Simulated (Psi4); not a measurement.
H4As2F4Ga2, singlet, geometry from GFN2-xTB (such geometries of metal compounds can be far from the true shape); Psi4 1.11 with CAM-B3LYP/STO-3G.

Psi4 was given this input:
```
memory 2 GB

molecule {
0 1
  Ga    1.26531324    1.17305256    0.54146804
  Ga   -0.96081441   -1.08955435   -0.41090801
  As    0.32204040    3.33058346    0.07443057
  H    -0.22281434    3.36374378    1.48172250
  H    -0.90975277    2.61474262   -0.38571392
  F     2.73892581    0.41405079    1.17682113
  F     0.72150626   -0.11475080   -1.06864127
  As   -0.84601771   -3.47434229   -0.41827585
  H    -1.55210633   -3.47678547    0.91491276
  H     0.47260851   -3.35986031    0.28907711
  F    -0.19809595   -0.14818381    1.27370445
  F    -2.14413035    0.18374569   -0.82638047
}

set basis sto-3g

energy('cam-b3lyp')
print_variables()
```

Q: What does Psi4 print? Leave out banner, timings and long lists.

A: 
```
   => Loading Basis Set <=

    Name: STO-3G
    Role: ORBITAL
    Keyword: BASIS

         ---------------------------------------------------------
                                   SCF
               by Justin Turney, Rob Parrish, Andy Simmonett
                          and Daniel G. A. Smith
                              RKS Reference
         ---------------------------------------------------------

  ==> Geometry <==

    Molecular point group: c1
    Full point group: C1

    Geometry (in Angstrom), charge = 0, multiplicity = 1:

       Center              X                  Y                   Z               Mass
    ------------   -----------------  -----------------  -----------------  -----------------
         GA           1.263286447728     1.171743171003     0.552049019396    68.925573500000
         GA          -0.962841202272    -1.090863738997    -0.400327030604    68.925573500000
         AS           0.320013607728     3.329274071003     0.085011549396    74.921594570000
         H           -0.224841132272     3.362434391003     1.492303479396     1.007825032230
         H           -0.911779562272     2.613433231003    -0.375132940604     1.007825032230
         F            2.736899017728     0.412741401003     1.187402109396    18.998403162730
         F            0.719479467728    -0.116060188997    -1.058060290604    18.998403162730
         AS          -0.848044502272    -3.475651678997    -0.407694870604    74.921594570000
         H           -1.554133122272    -3.478094858997     0.925493739396     1.007825032230
         H            0.470581717728    -3.361169698997     0.299658089396     1.007825032230
         F           -0.200122742272    -0.149493198997     1.284285429396    18.998403162730
         F           -2.146157142272     0.182436301003    -0.815799490604    18.998403162730

  Running in c1 symmetry.

  Rotational constants: A =      0.03817  B =      0.00766  C =      0.00671 [cm^-1]
  Rotational constants: A =   1144.17007  B =    229.55250  C =    201.06628 [MHz]
  Nuclear repulsion = 1945.335162962660661

  Charge       = 0
  Multiplicity = 1
  Electrons    = 168
  Nalpha       = 84
  Nbeta        = 84

  ==> Algorithm <==

  SCF Algorithm Type is DF.
  DIIS enabled.
  MOM disabled.
  Fractional occupation disabled.
  Guess Type is SAD.
  Energy threshold   = 1.00e-06
  Density threshold  = 1.00e-06
  Integral threshold = 1.00e-12

  ==> Primary Basis <==

  Basis Set: STO-3G
    Blend: STO-3G
[...]
   @DF-RKS iter  13: -8621.79916423221403   -8.42062e-05   3.55019e-05 DIIS
   @DF-RKS iter  14: -8621.79918806371097   -2.38315e-05   2.34151e-05 DIIS
   @DF-RKS iter  15: -8621.79919965942645   -1.15957e-05   5.43061e-06 DIIS
   @DF-RKS iter  16: -8621.79920171683625   -2.05741e-06   3.40676e-06 DIIS
   @DF-RKS iter  17: -8621.79920202133871   -3.04502e-07   1.65707e-06 DIIS
   @DF-RKS iter  18: -8621.79920211971148   -9.83728e-08   9.10980e-07 DIIS
  Energy and wave function converged.

  ==> Post-Iterations <==

   Electrons on quadrature grid:
      Ntotal   =  168.0000988943 ; deviation = 9.889e-05

    Orbital Energies [Eh]
    ---------------------

    Doubly Occupied:

[...]
    Virtual:

[...]
    Final Occupation by Irrep:
              A
    DOCC [    84 ]
    NA   [    84 ]
    NB   [    84 ]

  @DF-RKS Final Energy: -8621.79920211971148

   => Energetics <=

    Nuclear Repulsion Energy =           1945.3351629626606609
    One-Electron Energy =              -15965.9417131360623898
    Two-Electron Energy =                5679.8345443995294772
    DFT Exchange-Correlation Energy =    -281.0271963458400251
    Empirical Dispersion Energy =           0.0000000000000000
    VV10 Nonlocal Energy =                  0.0000000000000000
    Total Energy =                      -8621.7992021197114809

Computation Completed

Properties will be evaluated at   0.000000,   0.000000,   0.000000 [a0]

Properties computed using the SCF density matrix

 Multipole Moments:

 ------------------------------------------------------------------------------------
     Multipole            Electronic (a.u.)      Nuclear  (a.u.)        Total (a.u.)
 ------------------------------------------------------------------------------------

 L = 1.  Multiply by 2.5417464519 to convert [e a0] to [Debye]
 Dipole X            :          0.6166857           -0.6434548           -0.0267691
 Dipole Y            :          0.3178413           -0.4156959           -0.0978546
 Dipole Z            :         -2.9251442            3.3591852            0.4340410
 Magnitude           :                                                    0.4457395

 ------------------------------------------------------------------------------------

  Variable Map:
  ----------------------------------------------------------------------------
[...]
  Array Variable Map:
  ----------------------------------------------------------------------------
[...]
[...]
```
